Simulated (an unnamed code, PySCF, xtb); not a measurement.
Gas-phase reaction R1 → P1, each structure at its B3LYP-D3(BJ)/def2-TZVP stationary point, reached from a drawn start; harmonic modes at that level show minima.
R1, BClH6OSi (SMILES BO[SiH3].Cl) (charge 0, multiplicity 1, Z-matrix in Å and degrees):
```
O
B 1 1.3556
H 2 1.1919 1 117.73
H 2 1.1961 3 122.64 1 -180.00
Si 1 1.6774 2 132.11 3 -179.99
H 5 1.4746 1 107.30 2 -120.46
H 5 1.4746 6 110.76 1 116.82
H 5 1.4778 6 111.12 7 124.04
H 1 1.9233 2 114.11 3 0.04
Cl 9 1.2958 1 172.68 2 179.91
```
P1, BClH6OSi (SMILES BO.[SiH3]Cl) (charge 0, multiplicity 1):
```xyz
10

Si    -0.6141     0.2885     1.8066
Cl     1.3655    -0.3245     1.6017
H     -1.4445    -0.5691     0.9432
H     -0.6991     1.7025     1.4034
H     -0.9752     0.1181     3.2263
O      1.0520    -1.0185    -1.6564
B      0.2390    -0.0296    -2.0728
H      1.3031    -0.9490    -0.7243
H     -0.1151     0.8306    -1.3152
H     -0.1116    -0.0489    -3.2125
```

P less R. No zero-point or thermal terms. One arrangement of each flexible species, with no search for the lowest. No counterpoise correction.

Correlated levels freeze the cores. CBS: X⁻³ extrapolation of the correlation energy, Hartree–Fock from the larger set.

The values were computed with the unnamed code with Gaussian orbitals; PySCF for the D3/D4 terms; xtb for the GFN methods. All values are computed, each at the level named.

```
level                                      reaction energy (kJ/mol)
-----------------------------------------  ------------------------
GFN1-xTB                                                       -5.7
HF/aug-cc-pV(D+d)Z                                            -11.5
SVWN5/def2-TZVPPD                                             -11.8
BLYP-D3(BJ)/def2-TZVPPD                                        -8.4
r2SCAN/def2-TZVPPD                                            -11.9
B97M-V/def2-TZVPPD                                            -11.0
PBE0-D3(BJ)/def2-TZVPPD                                       -15.9
CAM-B3LYP-D4/def2-TZVPPD                                          …
MP2/CBS(aug-cc-pV(T+d)Z, aug-cc-pV(Q+d)Z)                         …
```

Q: Fill in the missing entries.

A: 
- CAM-B3LYP-D4/def2-TZVPPD, reaction energy (kJ/mol): -2.6
- MP2/CBS(aug-cc-pV(T+d)Z, aug-cc-pV(Q+d)Z), reaction energy (kJ/mol): -7.7
